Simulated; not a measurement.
Input (CCSD(T)/def2-SVPD):

Input:
```yaml
crystal:
  periodic: [false, false, false]
  atoms:
    - {symbol: W, position_ang: [-0.00000000, -0.00000000, -0.12789373]}
    - {symbol: C, position_ang: [0.00000000, 0.00000000, 1.57735606]}
basis:
  gaussian:
    orbitals: def2-SVPD
total_charge: 1
magnetization: {spin_polarized: true, initial_magnetization: 1}
correlation: {method: ccsd_t, electrons: outside_noble_gas}
```

Output:

```
Functional definition: HF
integrals: 0.04 GiB planned
522 factors; integrals over basis functions are off by at most 9.4e-4 eV
mean field: 0.10 GiB planned
mean field evaluation 1: about -2805.8979 eV, gradient 5.7e1 eV
mean field evaluation 2: about -2805.9239 eV, gradient 5.7e1 eV
mean field evaluation 4: about -2820.1133 eV, gradient 1.4e1 eV
mean field evaluation 8: about -2821.2584 eV, gradient 4.5e-1 eV
mean field evaluation 16: about -2822.6607 eV, gradient 6.1e-1 eV
mean field evaluation 32: about -2706.2692 eV, gradient 6.4e2 eV
mean field evaluation 64: about -2821.0681 eV, gradient 9.4e-1 eV
mean field evaluation 96: about -2821.3267 eV, gradient 1.6e-1 eV
mean field evaluation 128: about -2822.6093 eV, gradient 9.2e0 eV
mean field evaluation 160: about -2822.5228 eV, gradient 4.7e0 eV
mean field evaluation 192: about -2822.5953 eV, gradient 4.9e0 eV
mean field evaluation 224: about -2823.9696 eV, gradient 4.0e-3 eV
mean field evaluation 256: about -2821.2616 eV, gradient 4.1e-1 eV
mean field evaluation 288: about -2821.3670 eV, gradient 3.6e-1 eV
mean field evaluation 320: about -2822.6572 eV, gradient 1.5e-1 eV
mean field evaluation 352: about -2823.5666 eV, gradient 2.4e-6 eV
mean field evaluation 384: about -2823.5710 eV, gradient 2.0e0 eV
mean field evaluation 416: about -2823.9626 eV, gradient 6.4e-1 eV
mean field evaluation 448: about -2821.4430 eV, gradient 3.5e0 eV
mean field evaluation 480: about -2823.9696 eV, gradient 3.1e-3 eV
mean field evaluation 512: about -2823.5665 eV, gradient 5.7e-2 eV
mean field evaluation 544: about -2820.1166 eV, gradient 3.1e0 eV
mean field evaluation 576: about -2818.8678 eV, gradient 5.1e0 eV
mean field evaluation 608: about -2821.3411 eV, gradient 1.5e-1 eV
mean field evaluation 640: about -2821.5889 eV, gradient 8.3e-2 eV
mean field evaluation 672: about -2821.3418 eV, gradient 3.1e-2 eV
mean field evaluation 704: about -2820.8121 eV, gradient 2.2e-2 eV
mean field evaluation 736: about -2820.8419 eV, gradient 4.7e-1 eV
mean field evaluation 768: about -2821.6169 eV, gradient 2.4e-2 eV
mean field evaluation 800: about -2821.7472 eV, gradient 6.4e-4 eV
mean field evaluation 832: about -2821.2797 eV, gradient 2.8e-1 eV
mean field evaluation 864: about -2821.7472 eV, gradient 1.4e-2 eV
mean field evaluation 896: about -2820.8084 eV, gradient 1.2e0 eV
mean field evaluation 928: about -2822.6370 eV, gradient 2.4e-1 eV
mean field evaluation 960: about -2822.2909 eV, gradient 1.6e0 eV
mean field evaluation 992: about -2822.6582 eV, gradient 7.3e-4 eV
mean field evaluation 1024: about -2822.6581 eV, gradient 3.8e-3 eV
mean field evaluation 1056: about -2822.6581 eV, gradient 1.0e-2 eV
mean field evaluation 1088: about -2821.0209 eV, gradient 1.3e1 eV
mean field evaluation 1120: about -2820.8658 eV, gradient 1.2e-1 eV
mean field evaluation 1152: about -2820.7340 eV, gradient 3.7e0 eV
mean field evaluation 1184: about -2820.8623 eV, gradient 1.3e-1 eV
mean field evaluation 1216: about -2821.1410 eV, gradient 1.2e-1 eV
mean field evaluation 1248: about -2821.5096 eV, gradient 1.9e0 eV
mean field evaluation 1280: about -2821.8935 eV, gradient 2.2e-2 eV
mean field evaluation 1312: about -2821.8571 eV, gradient 3.2e-1 eV
mean field evaluation 1344: about -2820.7664 eV, gradient 4.4e0 eV
mean field evaluation 1376: about -2819.4492 eV, gradient 9.3e0 eV
mean field evaluation 1408: about -2821.5951 eV, gradient 1.9e-1 eV
mean field evaluation 1440: about -2820.0742 eV, gradient 1.2e0 eV
mean field evaluation 1472: about -2820.0360 eV, gradient 1.4e-1 eV
mean field evaluation 1504: about -2820.1332 eV, gradient 1.2e-3 eV
mean field evaluation 1536: about -2820.8594 eV, gradient 7.5e-1 eV
mean field evaluation 1568: about -2823.4327 eV, gradient 1.8e0 eV
mean field evaluation 1600: about -2823.9696 eV, gradient 1.4e-2 eV
mean field evaluation 1632: about -2821.4159 eV, gradient 6.8e-3 eV
mean field evaluation 1664: about -2823.2023 eV, gradient 1.3e-1 eV
mean field evaluation 1696: about -2820.8571 eV, gradient 8.0e-2 eV
mean field -2823.96964544 eV, -103.7789703147 hartree, gradient 1.8e-6 eV, S^2 2.511512; 44 other end points of the search recorded, 0 dependent functions left out
determinant -2823.96964544 eV, -103.7789703147 hartree, with singles and doubles -2829.92096719 eV, -103.9976773549 hartree
determinant -2823.56657361 eV, -103.7641576982 hartree, with singles and doubles -2829.20950646 eV, -103.9715316555 hartree
determinant -2823.21863530 eV, -103.7513712009 hartree, with singles and doubles -2828.45775285 eV, -103.9439052199 hartree
determinant -2823.05720598 eV, -103.7454387830 hartree, with singles and doubles -2829.44101980 eV, -103.9800396138 hartree
determinant -2822.65815030 eV, -103.7307737572 hartree, with singles and doubles -2829.54647592 eV, -103.9839150547 hartree
determinant -2821.89347833 eV, -103.7026725806 hartree, with singles and doubles -2827.98210845 eV, -103.9264256104 hartree
determinant -2821.87345091 eV, -103.7019365863 hartree, with singles and doubles -2828.04356701 eV, -103.9286841708 hartree
determinant -2821.74718058 eV, -103.6972962373 hartree, with singles and doubles -2828.53336819 eV, -103.9466840322 hartree
determinant -2821.61705022 eV, -103.6925140349 hartree, with singles and doubles -2827.97026049 eV, -103.9259902060 hartree
determinant -2821.58987438 eV, -103.6915153410 hartree, with singles and doubles -2828.06921279 eV, -103.9296266357 hartree
determinant -2821.56913865 eV, -103.6907533172 hartree, with singles and doubles -2828.09147876 eV, -103.9304448953 hartree
determinant -2821.55459151 eV, -103.6902187198 hartree, with singles and doubles -2827.98023021 eV, -103.9263565862 hartree
determinant -2821.41586945 eV, -103.6851207778 hartree, with singles and doubles -2828.91148771 eV, -103.9605796682 hartree
determinant -2821.34203385 eV, -103.6824073696 hartree, with singles and doubles -2827.81626039 eV, -103.9203308067 hartree
determinant -2821.33694985 eV, -103.6822205362 hartree, with singles and doubles -2827.81324310 eV, -103.9202199232 hartree
determinant -2821.14098946 eV, -103.6750191247 hartree, with singles and doubles -2827.02343746 eV, -103.8911951013 hartree
determinant -2820.93932375 eV, -103.6676080463 hartree, with singles and doubles -2826.49931618 eV, -103.8719339997 hartree
determinant -2820.87535509 eV, -103.6652572416 hartree, with singles and doubles -2826.86409544 eV, -103.8853393901 hartree
determinant -2820.86860062 eV, -103.6650090192 hartree, with singles and doubles -2827.34198211 eV, -103.9029014014 hartree
determinant -2820.85807492 eV, -103.6646222069 hartree, with singles and doubles -2826.88634572 eV, -103.8861570729 hartree
determinant -2820.81208108 eV, -103.6629319646 hartree, with singles and doubles -2827.45814212 eV, -103.9071702029 hartree
determinant -2823.96964544 eV, -103.7789703147 hartree, with singles and doubles -2830.04764674 eV, -104.0023327424 hartree
determinant -2823.05720598 eV, -103.7454387830 hartree, with singles and doubles -2829.58372493 eV, -103.9852839306 hartree
determinant -2822.65815030 eV, -103.7307737572 hartree, with singles and doubles -2829.70170522 eV, -103.9896196260 hartree
determinant -2822.38825790 eV, -103.7208553945 hartree, with singles and doubles -2829.83347612 eV, -103.9944621175 hartree
5 core orbitals not correlated
reference -2823.96964544 eV, -103.7789703147 hartree; 5, 4 occupied and 45, 46 virtual orbitals, 522 factors
second order -4.83277945 eV of doubles, -0.00000000 eV of singles
coupled cluster: 0.14 GiB planned
cycle   1  -6.07800156 eV  change   -2.7e-7 eV  update   2.7e-6
coupled cluster: 0.14 GiB planned
perturbative correction -0.37243247 eV, -0.0136866408 hartree
Total energy: -2830.42007947 eV, -104.0160193930 hartree
```

This state (charge 1, doublet) is run at the relaxed geometry of the species with charge 0 and multiplicity 3.

The determinant is spin-contaminated: <S^2> is 2.51 against 0.75 for a pure state.
